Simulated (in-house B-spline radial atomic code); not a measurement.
## CAM-B3LYP excitations of U6+

Method: CAM-B3LYP. Computed with an all-electron radial atomic-structure program (B-spline basis): linear response of the closed shell [Xe] 4f14 5d10 6s2 6p6 with the functional's adiabatic kernel; scalar-relativistic (spin-free one-electron X2C), finite nucleus, no spin-orbit coupling, no double excitations, S, P, D and F terms only; shells from n = 4 respond. Only terms of natural parity with L up to 3 were computed.

Spin-orbit coupling is strong here, so these LS terms don't match observed levels.

Command:
```bash
python run_td.py task.json out
```
Settings (radii: box in bohr, nucleus in fm):
```
Z                        92
electrons                86
configuration            [Xe] 4f14 5d10 6s2 6p6
hamiltonian              x2c
method                   camb3lyp
box_radius               14.35
rms_radius               5.8571
intervals                69
```

Time taken, with all properties: 3.7 s on 1 thread of AMD EPYC 9R45 96-Core Processor (Zen 5) (shared host).

The lowest states, in the order of their Tamm-Dancoff energies; the method's threshold (minus the highest occupied level) is 89.55 eV. Labels give the largest channel, * marks a mixed state, and oscillator strengths are full-response dipole values. Semilocal kernels can invert the small singlet-triplet splittings of Rydberg terms. Energies in eV:

```tsv
state	full response	Tamm-Dancoff	oscillator strength
6p → 5f 3D	13.963	14.023	-
6p → 5f 1D	17.074	17.338	-
6p → 6d 3P	28.550	28.603	-
6p → 6d 3F	28.905	28.988	-
6p → 6d 1F	30.65	30.67	-
6p → 6d 1P	35.09	35.78	3.29
6p → 7s 3P	36.29	36.30	-
6p → 7s 1P	37.34	37.61	3.95
6s → 5f 3F	43.19	43.22	-
6s → 5f 1F	44.82	44.86	-
6p → 7p 3S	45.08	45.09	-
6p → 7p 3D	45.54	45.54	-
6p → 7p 1D	45.91	45.92	-
6p → 7p 1S	?	?	-
6p → 6f 3D	53.92	53.93	-
6p → 6f 1D	54.67	54.69	-
6p → 7d 3P	56.48	56.49	-
6p → 7d 3F	56.59	56.60	-
6p → 7d 1F	56.88	56.88	-
6p → 7d 1P	?	?	?
6s → 6d 3D	58.64	58.66	-
6p → 8s 3P	58.69	58.69	-
```

Question: Where does 6p → 7p 1S lie?

Answer: At 47.86 eV in full response, 48.03 eV in Tamm-Dancoff.

Question: Where does 6p → 7d 1P lie?

Answer: At 57.57 eV in full response, 57.72 eV in Tamm-Dancoff, oscillator strength 0.165.

Question: How large is the singlet-triplet splitting of 6p → 5f (D terms) in Tamm-Dancoff?

Answer: 3.32 eV, from the unrounded values.

Question: What polarisabilities and dispersion coefficient does the method give?

Answer: Dipole 4.923 bohr³, quadrupole 15.69 bohr⁵, C6 29.4 hartree·bohr⁶ for two such species.
